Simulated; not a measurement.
Basis sets compared for [Re(1,2-C2B9H11)(CO)3]- (C₅H₁₁B₉O₃Re⁻). Charge -1, multiplicity 1. Geometry PBE-D4/def2-SVP. The program on 2 threads of AMD EPYC 7R13 on a shared host and a share (18 GiB) of an NVIDIA H100 80GB HBM3; times are rough, and most runs start from earlier orbitals.

Cartesian coordinates in Å:
```
B -0.961 1.095 -0.396
B -1.514 -0.743 1.775
B -2.111 -0.137 0.210
B -1.272 -1.691 0.303
B 0.017 0.112 2.130
B 0.051 -1.538 1.467
B 0.354 1.289 0.828
B 1.201 -0.306 0.861
B -1.329 0.985 1.348
C 0.334 -1.317 -0.198
C -0.886 -0.526 -0.907
C 1.476 -0.383 -2.978
C 3.034 0.892 -1.152
C 1.009 2.215 -2.325
O 1.603 -1.044 -3.944
O 4.179 1.080 -0.974
O 0.878 3.237 -2.886
Re 1.151 0.577 -1.337
H 0.762 -2.175 -0.732
H -1.508 1.922 -1.095
H -2.275 -1.152 2.628
H -3.263 -0.139 -0.166
H -1.750 -2.744 -0.049
H 0.370 0.315 3.275
H -1.225 -0.888 -1.887
H 0.456 -2.549 1.997
H 0.853 2.350 1.151
H 2.349 -0.578 1.147
H -1.985 1.841 1.906
```

In the def2 sets Re takes a core potential; there is no spin–orbit coupling. Single mean-field runs in def2-TZVP are fitted with def2-universal-jkfit. Another isomer (singlet) lies 0.71 eV lower at PBE0-D4/def2-TZVP; other spin states weren't run for this one.

```json
{"level": "PBE-D4/def2-SVP", "functions": "325", "energy (Eh)": "-723.9665", "HOMO (eV)": "-2.27", "LUMO (eV)": "1.51", "wall time": "4 s"}
{"level": "PBE0-D4/def2-SVP", "functions": "325", "energy (Eh)": "-723.9598", "HOMO (eV)": "-3.27", "LUMO (eV)": "2.32", "wall time": "3.3 s"}
```

**Question.** Estimate the rows for PBE-D4/def2-TZVP (with forces), PBE0-D4/def2-TZVP.

**Answer.** 
```csv
level,functions,energy (Eh),HOMO (eV),LUMO (eV),wall time
PBE-D4/def2-TZVP (with forces),633,-724.6860,-2.40,1.35,5.5 s
PBE0-D4/def2-TZVP,633,-724.6740,-3.34,2.22,4.8 s
```
